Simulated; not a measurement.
A set of 12 reactions (atomization), with CCSD(T)/CBS values in kJ/mol:

```tsv
reaction	ΔE
`[SiH3]O/C=C\[TeH]` → 2 C• + 6 H• + O• + Si• + Te•	3860.2
`C=C(F)[SiH2]N` → 2 C• + F• + 6 H• + N• + Si•	4092.4
`CO[SiH](I)OC` → 2 C• + 7 H• + I• + 2 O• + Si•	4870.5
`FB(F)Cl` → B• + Cl• + 2 F•	1753.4
`[SiH3][O][InH][Br]` → Br• + 4 H• + In• + O• + Si•	2334.0
`C[O][Al]([O][SiH3])[N](C)C` → Al• + 3 C• + 12 H• + N• + 2 O• + Si•	7587.1
`FCNC[SiH3]` → 2 C• + F• + 8 H• + N• + Si•	4577.0
`C[Te][AlH][SiH3]` → Al• + C• + 7 H• + Si• + Te•	3294.8
`CCB[SeH]` → B• + 2 C• + 7 H• + Se•	3991.9
`O=[Se](Cl)Cl` → 2 Cl• + O• + Se•	894.8
`C=C[CH2][Al]([Cl])[Cl]` → Al• + 3 C• + 2 Cl• + 5 H•	4300.6
`ClB[SiH]1C[SiH2]1` → B• + C• + Cl• + 6 H• + 2 Si•	3638.5
```

Computed with an electronic-structure code on PBE0-D4/def2-TZVP structures; ΔE is electronic, products minus reactants. CCSD(T)/CBS adds triple-zeta CCSD(T) − MP2 to the extrapolated MP2 energy (def2 sets, frozen cores). This one scheme is used for every species, atoms too. Functionals use def2-TZVPP. No spin–orbit coupling; open shells (•) take unrestricted orbitals. Spin–orbit coupling would lower the free atoms: a little for Al, B, C, Cl, F, O, Si; clearly for Br, Se; strongly for I, In, Te. Elements past krypton have def2 core potentials. For Br, I, In, Se, Te outer-core shells are correlated without core-valence functions, so the limit isn't a true one: a few kJ/mol of doubt a bond, and 10 to 20 or more in all where bonds break to atoms. Scalar relativity is left out up to krypton. One conformer a species, not always the lowest.

(1) Give the mean, mean absolute and largest difference (level minus CCSD(T)/CBS, kJ/mol) for: PBE-D4, r2SCAN-D4, PBE0-D4, ωB97M-V, r2SCAN, PBE0, HF/def2-TZVPP, MP2/def2-TZVPP, CCSD/def2-TZVPP, CCSD(T)/def2-TZVPP, HF/def2-QZVPP, MP2/def2-QZVPP, HF/CBS(def2), CCSD/CBS(def2). (An estimate is asked.)

The largest T1 diagnostic in the set is 0.019, for `O=[Se](Cl)Cl` (customary mark 0.02).

CCSD(T)/CBS is a level of theory with its own doubt, and the functionals carry their triple-zeta basis error, so these figures describe this set and don't rank the functionals.

Results:

(1) The calculation gave: 
```
             level     mean  mean absolute  largest
            PBE-D4     55.7           68.3    126.6
         r2SCAN-D4      8.8           22.6     50.0
           PBE0-D4     -9.3           27.9    -77.1
           ωB97M-V     -0.9           18.0    -37.3
            r2SCAN      2.7           24.7     44.2
              PBE0    -30.2           34.4    -93.5
     HF/def2-TZVPP  -1028.5         1028.5  -2021.8
    MP2/def2-TZVPP    -43.5           57.1   -106.4
   CCSD/def2-TZVPP   -163.7          163.7   -292.3
CCSD(T)/def2-TZVPP   -104.7          104.7   -196.3
     HF/def2-QZVPP  -1021.8         1021.8  -2006.4
    MP2/def2-QZVPP     18.9           30.8     85.2
      HF/CBS(def2)  -1020.8         1020.8  -2004.1
    CCSD/CBS(def2)    -59.0           59.0    -96.0
```

Wall-clock times of runs on species here (4 to 20 atoms): PBE-D4/def2-TZVPP single point (12 runs), 1.2 to 5.5 s each on 2 to 4 threads, plus one NVIDIA H100 GPU for 2 of the runs; r2SCAN-D4/def2-TZVPP single point (12 runs), 2.2 to 9 s each on 2 to 4 threads, plus one NVIDIA H100 GPU for 2 of the runs; wB97M-V/def2-TZVPP single point (12 runs), 3.2 to 23 s each on 2 to 4 threads, plus one NVIDIA H100 GPU for 2 of the runs; CCSD(T)/def2-QZVPP single point, 15 s on one NVIDIA H100 GPU, with 2 threads; PBE0-D4/def2-TZVP relaxation (12 runs), 7.5 s to 2.9 min each on 2 to 4 threads, plus one NVIDIA H100 GPU for 2 of the runs; CCSD(T)/def2-TZVPP single point (12 runs), 6 s to 5.8 min each on 2 to 4 threads, plus one NVIDIA H100 GPU for 3 of the runs. They ran on various AMD EPYC, Arm Neoverse and Intel Xeon processors (where recorded). Some hosts and some GPUs were shared, so the times are rough. The program was a development build.
